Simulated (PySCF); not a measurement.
CHAlFNO, singlet, geometry from GFN2-xTB (such geometries of metal compounds can be far from the true shape); PBE/cc-pVDZ, IEF-PCM(dimethylsulfoxide) (PySCF).

The PySCF input:
```python
from pyscf import gto, scf, dft, solvent

mol = gto.M(
    atom='''
Al   -0.14510101   -0.59537153   -1.10923424
F    -1.72944009   -0.77278309   -1.49674062
H     0.89383267   -1.12457273   -2.05201143
N     0.36054227    0.20889767    0.40064286
C     0.77511494    0.73560840    1.39253591
O     1.17286947    1.24293955    2.34787583
''',
    basis='cc-pvdz',
    verbose=4,
)

mf = dft.RKS(mol)
mf.xc = 'pbe'
mf = mf.PCM()
mf.with_solvent.method = 'IEF-PCM'
mf.with_solvent.eps = 46.826
mf.kernel()
```

Output, abridged:

```
PySCF version 2.14.0

[INPUT] verbose = 4
[INPUT] num. atoms = 6
[INPUT] num. electrons = 44
[INPUT] charge = 0
[INPUT] spin (= nelec alpha-beta = 2S) = 0
[INPUT] symmetry False subgroup None
[INPUT] Mole.unit = angstrom
[INPUT] Symbol           X                Y                Z      unit          X                Y                Z       unit  Magmom
[...]
nuclear repulsion = 179.835530735434
number of shells = 28
number of NR pGTOs = 152
number of NR cGTOs = 79
basis = cc-pvdz
ecp = {}

******** <class 'pyscf.solvent._attach_solvent.PCMRKS'> ********
method = PCMRKS
initial guess = minao
damping factor = 0
level_shift factor = 0
DIIS = <class 'pyscf.scf.diis.CDIIS'>
diis_start_cycle = 1
diis_space = 8
diis_damp = 0
SCF conv_tol = 1e-09
SCF conv_tol_grad = None
SCF max_cycles = 50
direct_scf = True
direct_scf_tol = 1e-13
XC library pyscf.dft.libxc version 7.1.2
    S. Lehtola, C. Steigemann, M. J. T. Oliveira, and M. A. L. Marques,  SoftwareX 7, 1–5 (2018)
XC functionals = pbe
    J. P. Perdew, K. Burke, and M. Ernzerhof,  Phys. Rev. Lett. 77, 3865 (1996)
    J. P. Perdew, K. Burke, and M. Ernzerhof,  Phys. Rev. Lett. 78, 1396 (1997)
    J. P. Perdew, K. Burke, and M. Ernzerhof,  Phys. Rev. Lett. 77, 3865 (1996)
    J. P. Perdew, K. Burke, and M. Ernzerhof,  Phys. Rev. Lett. 78, 1396 (1997)
radial grids:
    Treutler-Ahlrichs [JCP 102, 346 (1995); DOI:10.1063/1.469408] (M4) radial grids

becke partition: Becke, JCP 88, 2547 (1988); DOI:10.1063/1.454033
pruning grids: <function nwchem_prune>
grids dens level: 3
symmetrized grids: False
atomic radii adjust function: <function treutler_atomic_radii_adjust>
small_rho_cutoff = 0
******** <class 'pyscf.solvent.pcm.PCM'> (In testing) ********

WARN: PCM is an experimental feature. It is still in testing.
Features and APIs may be changed in the future.

lebedev_order = 29 (302 grids per sphere)
eps = 46.826
frozen = False
Set gradient conv threshold to 3.16228e-05
Initial guess from minao.
tot grids = 85352
PCM E_diel = -0.000657012099587883
Solvent Energy = -0.000657012099587883
init E= -511.228247655478
[...]
PCM E_diel = -0.0212214117589591
Solvent Energy = -0.0212214117589591
cycle= 1 E= -510.490152417603  delta_E= 0.738  |g|=    1  |ddm|= 2.51
[...]
PCM E_diel = -0.0211581274713222
Solvent Energy = -0.0211581274713222
cycle= 2 E= -509.711435823048  delta_E= 0.779  |g|= 2.28  |ddm|= 1.95
[...]
PCM E_diel = -0.0155252321950913
Solvent Energy = -0.0155252321950913
cycle= 3 E= -510.637405149955  delta_E= -0.926  |g|= 0.398  |ddm|= 1.48
[...]
PCM E_diel = -0.00830503198336612
Solvent Energy = -0.00830503198336612
cycle= 4 E= -510.667455341809  delta_E= -0.0301  |g|= 0.163  |ddm|= 0.358
[...]
PCM E_diel = -0.00962263648806696
Solvent Energy = -0.00962263648806696
cycle= 5 E= -510.672682854069  delta_E= -0.00523  |g|= 0.0517  |ddm|= 0.131
[...]
PCM E_diel = -0.00921901044501514
Solvent Energy = -0.00921901044501514
cycle= 6 E= -510.673194531013  delta_E= -0.000512  |g|= 0.0153  |ddm|= 0.0403
[...]
PCM E_diel = -0.00920561397029749
Solvent Energy = -0.00920561397029749
cycle= 7 E= -510.673236223055  delta_E= -4.17e-05  |g|= 0.00509  |ddm|= 0.0106
[...]
PCM E_diel = -0.00927538001620484
Solvent Energy = -0.00927538001620484
cycle= 8 E= -510.673242328217  delta_E= -6.11e-06  |g|= 0.000629  |ddm|= 0.00401
[...]
PCM E_diel = -0.00928240799234635
Solvent Energy = -0.00928240799234635
cycle= 9 E= -510.673242441694  delta_E= -1.13e-07  |g|= 8.83e-05  |ddm|= 0.000661
[...]
PCM E_diel = -0.00928146611935845
Solvent Energy = -0.00928146611935845
cycle= 10 E= -510.673242443695  delta_E= -2e-09  |g|= 1.09e-05  |ddm|= 9.27e-05
[...]
PCM E_diel = -0.00928165575130666
Solvent Energy = -0.00928165575130666
cycle= 11 E= -510.673242443724  delta_E= -2.9e-11  |g|= 2.89e-06  |ddm|= 1.43e-05
[...]
PCM E_diel = -0.00928160602427054
Solvent Energy = -0.00928160602427054
Extra cycle  E= -510.673242443723  delta_E= 1.14e-12  |g|= 5.18e-06  |ddm|= 4.89e-06
converged SCF energy = -510.673242443723
```
